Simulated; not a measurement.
Removal energies from neutral neptunium, [Rn] 5f(5/2: 5, 7/2: 0) 7s2, by Delta-SCF beside the eigenvalue of the level emptied. All-electron calculation, Dirac Kohn-Sham, PBE, spin-unpolarised, spherical densities, finite nucleus; Fermi nuclear charge, rms radius of each element as measured or else 0.836 A^(1/3) + 0.57 fm. Program: a radial shooting solver on a logarithmic mesh with Libxc functionals. Sub-shells are occupied by j as written (lower j first in brackets).

removed from                             final configuration  Delta-SCF (eV)  -eigenvalue (eV)
7s1/2                            [Rn] 5f(5/2: 5, 7/2: 0) 7s1           6.239             3.811
5f5/2                            [Rn] 5f(5/2: 4, 7/2: 0) 7s2           6.456             1.501
6p3/2         [Hg] 5f(5/2: 5, 7/2: 0) 6p(1/2: 2, 3/2: 3) 7s2          23.797            19.485
6p1/2         [Hg] 5f(5/2: 5, 7/2: 0) 6p(1/2: 1, 3/2: 4) 7s2          33.267            28.590

Time and hardware: 5 timed runs behind this took 0.18 to 0.19 s of wall time each (median 0.19 s), on one thread (processor not recorded).
